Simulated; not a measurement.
Consider the redistribution: `O[SiH2]N[SiH2]Cl` + `F[C@H]1O[Si@H]1[SiH3]` → `[SiH3][SiH2]N[SiH2]Cl` + `O[Si@H]1O[C@H]1F`.

Computed with an electronic-structure code on PBE0-D4/def2-TZVP structures; ΔE is electronic, products minus reactants. CBS: MP2 limit from def2 TZ/QZ plus the TZ coupled-cluster correction, frozen cores. Functionals use def2-TZVPP. B3LYP here is the variant with VWN-RPA as its local correlation; programs differ in this. One conformer a species, not always the lowest.

`O[SiH2]N[SiH2]Cl`:

```xyz
11

O     2.058   -1.547   -0.116
Si    0.652   -1.065    0.581
N     0.259    0.582    0.240
Si   -1.148    1.180   -0.526
Cl   -2.696    1.550    0.786
H     2.121   -1.504   -1.072
H    -0.512   -1.841    0.081
H     0.891   -1.276    2.024
H     0.859    1.280    0.660
H    -0.850    2.476   -1.177
H    -1.635    0.164   -1.482
```

`F[C@H]1O[Si@H]1[SiH3]`:

Z-matrix (Å, degrees):
```
C
O 1 1.407
Si 1 1.829 2 61.6
F 1 1.362 2 112.8 3 114.1
H 1 1.089 2 114.1 3 -120.6
Si 3 2.329 1 120.6 2 98.3
H 3 1.485 1 120.1 2 -95.8
H 6 1.487 3 108.5 1 112.8
H 6 1.482 3 109.0 1 -7.4
H 6 1.486 3 109.7 1 -128.2
```

`[SiH3][SiH2]N[SiH2]Cl`:

Z-matrix (Å, degrees):
```
Si
Si 1 2.343
H 1 1.487 2 111.4
H 1 1.487 2 111.6 3 122.3
H 1 1.489 2 107.0 3 -118.8
N 2 1.740 1 110.9 3 -58.5
H 2 1.490 1 109.7 3 -179.6
H 2 1.491 1 108.7 3 64.1
Si 6 1.706 2 127.6 1 14.6
H 6 1.012 2 115.5 1 -179.4
Cl 9 2.064 6 113.5 2 81.0
H 9 1.479 6 108.5 2 -36.6
H 9 1.479 6 109.7 2 -160.3
```

`O[Si@H]1O[C@H]1F`:

Z-matrix (Å, degrees):
```
Si
O 1 1.661
C 1 1.810 2 48.8
O 1 1.621 2 120.1 3 109.1
H 1 1.469 2 117.9 3 -117.0
F 3 1.369 1 118.7 2 99.7
H 3 1.088 1 131.2 2 -95.7
H 4 0.960 1 117.8 2 -42.8
```

Is it downhill or uphill in electronic energy at CCSD(T)/CBS, and by how much? (Estimate.)

The calculation gave: Nearly level: ΔE = +0.02 eV.

What do these levels give: B3LYP-D4, ωB97M-V, r2SCAN, SCS-MP2/def2-TZVPP, CCSD(T)/def2-TZVPP, SCS-MP2/def2-QZVPP? (An estimate is asked.)

Computed: B3LYP-D4 0.01, ωB97M-V 0.00, r2SCAN 0.05, SCS-MP2/def2-TZVPP 0.02, CCSD(T)/def2-TZVPP 0.02, SCS-MP2/def2-QZVPP 0.02 eV.

Largest T1 diagnostic among the species: 0.016.

The D4 term adds −0.07 eV with B3LYP and −0.04 eV with PBE0; it sums over pairs of atoms, weighted by their polarisabilities, and B3LYP, whose exchange is more repulsive, gets the larger term.

Wall-clock times of runs on species here (8 to 13 atoms): PBE0-D4/def2-TZVPP single point (4 runs), 2.9 to 8 s each; B3LYP-D4/def2-TZVPP single point (4 runs), 4.1 to 12 s each; B97M-V/def2-TZVPP single point (2 runs), 13 to 14 s each; MP2/def2-QZVPP single point (4 runs), 18 to 43 s each; CCSD(T)/def2-TZVPP single point (4 runs), 99 s to 8.8 min each; PBE0-D4/def2-TZVP vibrational analysis (2 runs), 2.4 to 6.3 min each. They ran on 2 to 4 threads of various Arm Neoverse and Intel Xeon processors (where recorded). Some hosts were shared with other jobs. The program was a development build.
